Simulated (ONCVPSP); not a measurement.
**How hard is this Fe (Z = 26) ONCV potential?**

```
Element                 : Fe (Z = 26)
Generator               : ONCVPSP 4.0.1
Type                    : optimised norm-conserving Vanderbilt (ONCV)
Functional              : LDA (Perdew-Wang 92)
Relativity              : scalar-relativistic
Frozen core             : [Ne]
Valence charge          : 16
Reference configuration : 3s2 3p6 3d6 (charge +2)
Partial waves           : 3s: rc 1.15 bohr, ncon 4, nbas 9, qcut 8 1/bohr, 2 projectors, debl 0.6 Ha; 3p: rc 0.85 bohr, ncon 4, nbas 8, qcut 10.4 1/bohr, 2 projectors, debl 1.1 Ha; 3d: rc 1.15 bohr, ncon 4, nbas 8, qcut 13 1/bohr, 2 projectors, debl 0.5 Ha
Local potential         : polynomial inside 0.60 bohr (lpopt 5, dvloc0 1 Ha)
Core correction         : polynomial model core, fcfact 0.55
```

In the s channel the program set the typed energies aside and used -4.118, 0.250 Ha. In the p channel the program set the typed energies aside and used -2.884, 0.250 Ha. In the d channel the program set the typed energies aside and used -0.957, 0.250 Ha.

Problem. For each optimised wave give the share of its norm inside rc, the residual kinetic energy above qcut (Ha) and the cutoffs (Ha) for errors of 10, 1, 0.1 and 0.01 mHa per electron.

Solution.

```json
{"wave": "3s", "norm inside rc": "0.868", "residual KE": "4.8e-04", "10 mHa": "21.3", "1 mHa": "29.3", "0.1 mHa": "116.9", "0.01 mHa": "186.3"}
{"wave": "s projector 2", "norm inside rc": "0.026", "residual KE": "1.7e-04", "10 mHa": "8.0", "1 mHa": "25.3", "0.1 mHa": "34.9", "0.01 mHa": "124.7"}
{"wave": "3p", "norm inside rc": "0.549", "residual KE": "5.7e-04", "10 mHa": "24.5", "1 mHa": "46.3", "0.1 mHa": "218.7", "0.01 mHa": "284.4"}
{"wave": "p projector 2", "norm inside rc": "0.024", "residual KE": "5.0e-05", "10 mHa": "18.2", "1 mHa": "25.4", "0.1 mHa": "45.1", "0.01 mHa": "105.5"}
{"wave": "3d", "norm inside rc": "0.638", "residual KE": "9.0e-06", "10 mHa": "56.9", "1 mHa": "68.0", "0.1 mHa": "76.3", "0.01 mHa": "84.3"}
{"wave": "d projector 2", "norm inside rc": "0.095", "residual KE": "5.5e-06", "10 mHa": "51.1", "1 mHa": "64.4", "0.1 mHa": "74.6", "0.01 mHa": "82.6"}
```

The occupied waves need 68 Ha and 219 Ha for 1 and 0.1 mHa.

Timing: the ONCVPSP run behind this took 4.5 s on one thread (processor not recorded).
